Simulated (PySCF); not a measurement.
**A survey of ³¹P NMR shifts**

One averaged value for each set of equivalent atoms, relativity neglected, in vacuum, one conformer. PBE0/pcSseg-1 with gauge-including orbitals; GFN2-xTB structure; PySCF 2.14.0 with density-fitted response routines.

Shieldings were converted by a linear fit to measured shifts: ³¹P: δ = 270.09 − 0.828σ (rms 18.1 ppm, 64 shifts vs H3PO4, solution or neat liquid). Occasional misses reach two or three times the rms, and more in compound classes unlike the fitted ones.

Problem. Give the ³¹P shifts of `CC[P@@](=O)(O)CCC(F)(F)F`, `CO[Si@@H](P)O[SiH3]`.

Solution. 
```csv
compound,environment,δ (ppm)
CC[P@@](=O)(O)CCC(F)(F)F,"phosphorus bonded to 2 C, 2 O",38.5
CO[Si@@H](P)O[SiH3],"phosphorus bonded to Si, 2 H",-235.5
```

Problem. Match the shifts 241.3, 27.0, -233.2 ppm to `CCn1cc(SC)pc1F`, `C[C@@H]1C[SiH2]O[Si@@H](P)O1`, `C=C/C([SiH3])=P\C(F)=C(F)F`.

Solution. 241.3: C=C/C([SiH3])=P\C(F)=C(F)F (phosphorus bonded to 2 C); 27.0: CCn1cc(SC)pc1F (phosphorus bonded to 2 C, in a 5-membered ring); -233.2: C[C@@H]1C[SiH2]O[Si@@H](P)O1 (phosphorus bonded to Si, 2 H).

Run times: 5 timed runs behind this (PBE0/pcSseg-1 NMR shielding; inputs of 15 to 21 atoms) needed 62 s to 1.8 min of wall time each (median 76 s), on one thread of various Arm Neoverse and Intel Xeon processors (where recorded). Some hosts were shared, so the times are rough.
